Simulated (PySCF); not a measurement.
B(H)(F)2(HOMe) (CH5BF2O), SMILES CO.FBF (of its parts, which are bonded in the computed structure), neutral, multiplicity 1. Atoms are numbered in the order given.

```xyz
10

B      0.6537    -0.5143     0.4805
H      1.8062    -0.8383     0.2774
F      0.4400     0.4648     1.4060
F     -0.3047    -1.4724     0.4529
C     -0.9866     0.9343    -1.1183
O      0.3195     0.3367    -1.0172
H     -1.1210     1.7088    -0.3494
H     -1.7001     0.1207    -0.9466
H     -1.1223     1.3481    -2.1273
H      1.0142     1.0013    -1.1396
```

Geometry optimised at B3LYP-D3(BJ)/def2-SVP.

Method: PBE/def2-TZVP (PySCF).

Atomic charges (e):

```json
[
 {"atom": "B1", "IAO": "0.48", "Löwdin": "-1.08", "meta-Löwdin": "0.41"},
 {"atom": "H2", "IAO": "-0.06", "Löwdin": "0.03", "meta-Löwdin": "-0.04"},
 {"atom": "F3", "IAO": "-0.37", "Löwdin": "0.26", "meta-Löwdin": "-0.34"},
 {"atom": "F4", "IAO": "-0.36", "Löwdin": "0.28", "meta-Löwdin": "-0.33"},
 {"atom": "C5", "IAO": "-0.24", "Löwdin": "-0.31", "meta-Löwdin": "-0.15"},
 {"atom": "O6", "IAO": "-0.35", "Löwdin": "0.25", "meta-Löwdin": "-0.33"},
 {"atom": "H7", "IAO": "0.16", "Löwdin": "0.12", "meta-Löwdin": "0.13"},
 {"atom": "H8", "IAO": "0.19", "Löwdin": "0.13", "meta-Löwdin": "0.15"},
 {"atom": "H9", "IAO": "0.16", "Löwdin": "0.12", "meta-Löwdin": "0.13"},
 {"atom": "H10", "IAO": "0.38", "Löwdin": "0.21", "meta-Löwdin": "0.37"}
]
```

Computed Mayer and Wiberg (Löwdin basis) orders of the bonds:
| bond | Mayer | Wiberg |
|---|---|---|
| B1–H2 | 0.95 | 0.91 |
| B1–F3 | 1.14 | 2.00 |
| B1–F4 | 1.16 | 2.02 |
| B1–O6 | 0.50 | 0.86 |
| C5–O6 | 0.91 | 1.41 |
| C5–H7 | 0.96 | 0.93 |
| C5–H8 | 0.96 | 0.92 |
| C5–H9 | 0.96 | 0.94 |
| O6–H10 | 0.87 | 0.94 |
